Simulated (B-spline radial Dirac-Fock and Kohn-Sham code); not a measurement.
**Magnetic form factor of the 5f shell of Lr**

System: atomic lawrencium in the configuration [Rn] 5f12 6d2 7s2 7p1 (not the ground configuration).

The computed values come from a radial finite-basis atomic code: configuration-average Dirac-Fock orbitals. ⟨j_K⟩ is the integral of the 5f radial density with the spherical Bessel function j_K(4πsr), s = sin θ/λ.

```tsv
s (Å⁻¹)	⟨j0⟩	⟨j2⟩	⟨j4⟩	⟨j6⟩
0	1.0000	0.0000	0.0000	0.0000
0.05	0.9812	0.0075	0.0000	0.0000
0.1	0.9272	0.0286	0.0004	0.0000
0.15	0.8443	0.0598	0.0018	0.0000
0.2	0.7414	0.0963	0.0051	0.0002
0.25	0.6282	0.1331	0.0108	0.0007
0.3	0.5135	0.1660	0.0191	0.0016
0.35	0.4044	0.1921	0.0297	0.0033
0.4	0.3059	0.2100	0.0419	0.0059
0.45	0.2206	0.2191	0.0550	0.0094
0.5	0.1499	0.2202	0.0680	0.0138
0.6	0.0506	0.2028	0.0908	0.0248
0.7	-0.0019	0.1687	0.1062	0.0372
0.8	-0.0215	0.1286	0.1127	0.0492
0.9	-0.0215	0.0899	0.1109	0.0592
1	-0.0117	0.0570	0.1027	0.0662
1.1	0.0011	0.0317	0.0902	0.0700
1.2	0.0130	0.0139	0.0757	0.0705
1.4	0.0281	-0.0030	0.0466	0.0640
1.6	0.0309	-0.0040	0.0234	0.0513
```

Radial moments of the shell: ⟨r²⟩ = 1.030, ⟨r⁴⟩ = 1.987, ⟨r⁶⟩ = 6.935 in powers of bohr.
